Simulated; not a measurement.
Gas-phase reaction R1 → P1 + P2, each structure at its B3LYP-D3(BJ)/def2-TZVP stationary point, reached from a drawn start (curvature not checked).
P1: H atom, charge 0, multiplicity 2.
R1: C2H6O (SMILES COC), charge 0, multiplicity 1.
P2, C2H5O (SMILES [CH2]OC) (charge 0, multiplicity 2):
```xyz
8

C      0.99145    -0.02570    -0.23832
O     -0.09294     0.75098     0.24883
C     -1.24802     0.07420     0.43704
H      0.73400    -0.49071    -1.19550
H      1.83098     0.65158    -0.37752
H      1.26138    -0.80430     0.48073
H     -1.40385    -0.84913    -0.10945
H     -2.07299     0.69308     0.75418
```

P less R. No zero-point or thermal terms; singlets are restricted closed shells; open shells are unrestricted.

Correlated levels freeze the cores. CBS: X⁻³ extrapolation of the correlation energy, Hartree–Fock from the larger set.

The values were computed with Gaussian orbitals. No computed number here is a measurement.

The comparison value is 435.9 kJ/mol (MP2/CBS(cc-pVTZ, cc-pVQZ) + ΔCCSD(T)/cc-pVTZ). It is a level with limits of its own, not the exact answer.

Task: Order these levels by how close they come to the comparison value for the reaction energy, closest first: B97M-V/def2-TZVPP, PBE/def2-TZVPP, revPBE/def2-TZVPP, CAM-B3LYP/def2-TZVPP, r2SCAN/def2-TZVPP. Give each level's value less the comparison value.

Result: B97M-V/def2-TZVPP (-8.5 kJ/mol), CAM-B3LYP/def2-TZVPP (-13.6 kJ/mol), PBE/def2-TZVPP (-24.4 kJ/mol), r2SCAN/def2-TZVPP (-25.1 kJ/mol), revPBE/def2-TZVPP (-31.3 kJ/mol)
